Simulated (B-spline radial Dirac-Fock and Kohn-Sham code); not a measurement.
Ionisation of each subshell: No⁶⁸⁺

System: the No⁶⁸⁺ ion, configuration [Ar] 3d10 4s2 4p4; nuclear rms radius 5.8989 fm (A = 259).

The run's input, task.json:

```json
{"items": [{
  "Z": 102,
  "q": 68,
  "cfg": [[1, 0, 2], [2, 0, 2], [2, 1, 6], [3, 0, 2], [3, 1, 6], [3, 2, 10], [4, 0, 2], [4, 1, 4]],
  "A": 259,
  "rrms": 5.8989,
  "do": ["binding"]
}]}
```

Launch: `python xray_run.py task.json out`

These are calculated numbers from a radial atomic solver; the model is ΔSCF Dirac-Fock with Breit, self-energy and vacuum polarisation, finite nucleus, configuration average. Electron correlation is not included. Energies are counted from the vacuum level. Subshells whose hole state is unreliable or did not converge are left out.

All terms are in eV, carry their sign (relaxation lowers the binding energy) and add up to the binding energy; ⟨r⟩ is the mean radius of the orbital in the initial state.

```
subshell  −ε (Koopmans)  relaxation    Breit  self-energy  vacuum polarisation  binding energy  ⟨r⟩ (bohr)
      1s       154844.8      -69.39  -695.58      -527.60               155.29        153707.5       0.012
      2s        33868.3      -25.78   -93.30       -93.52                27.09         33682.8       0.048
   2p1/2        32916.5      -31.75  -152.73       -13.85                 4.71         32722.9       0.038
      3s        11963.0       -5.43   -21.46       -22.74                 6.67         11920.0       0.123
   3p1/2        11539.1       -6.47   -34.50        -4.08                 1.31         11495.3       0.115
   3d3/2         9298.8       -6.57   -15.20         1.15                -0.27          9277.9       0.115
   3d5/2         8991.6       -5.82   -10.46         0.42                -0.24          8975.5       0.121
      4s         5780.8       -0.67    -7.39        -7.72                 2.27          5767.3       0.247
      4p         5218.2       -0.64    -7.45        -1.09                 0.10          5209.1       0.268
```

For the deepest level, K (1s), the Breit terms make up -0.453 % of the binding energy, QED -0.242 % and orbital relaxation -0.045 %.

Going to the tabulated ground configuration of the next ion removes an electron from N2,3 (4p), computed at 5209.1 eV. NIST lists 5030 ± 50 eV as the ionisation energy of this species (theoretical), -179.13 eV from the computed value. Where a p, d or f shell is open in either ion the computed value averages over both j values and all terms, while the table refers to the lowest levels; that difference holds spin-orbit splitting (largest in heavy or highly charged ions), term energies where several electrons share open shells, and correlation, and it can reach 10 % or more.
